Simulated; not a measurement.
Correlation energies from several functionals, in hartree. Species: Am92+ [He] 2s1; Rf4+ [Rn] 5f14; Sn4+ [Kr] 4d10; Cm3+ [Rn] 5f7; Mg+ [Ne] 3s1. Method: non-relativistic Kohn-Sham, r2SCAN, spin-polarised, spherical densities, point nucleus; meta-GGA in the generalised Kohn-Sham scheme; computed with a radial shooting solver on a logarithmic mesh with Libxc functionals. Every spin shell is full or empty, so the densities are truly spherical. Functionals are evaluated on that one density, not self-consistently.

functional      Am92+     Rf4+     Sn4+     Cm3+       Mg+
PW92         -0.41542  -11.044  -4.5815  -10.022  -0.84204
VWN5         -0.41588  -11.088  -4.6018  -10.062  -0.84633
Chachiyo     -0.41284  -10.937  -4.5235  -9.9123  -0.82629
LYP         -0.097176  -5.6490  -2.4020  -5.1383  -0.42803
PW91         -0.10048  -7.1208  -2.7579  -6.4039  -0.42158
TPSS        -0.057320  -6.6529  -2.5519  -5.9743  -0.38431
revTPSS     -0.059068  -6.6959  -2.5783  -6.0172  -0.39466
SCAN        -0.063667  -6.7061  -2.5170  -6.0225  -0.37908
B95          -0.14660  -8.3554  -3.1246  -7.4820  -0.44221

Cost: 5 timed runs behind this took 0.04 to 0.24 s of wall time each (median 0.13 s), on one thread (processor not recorded).
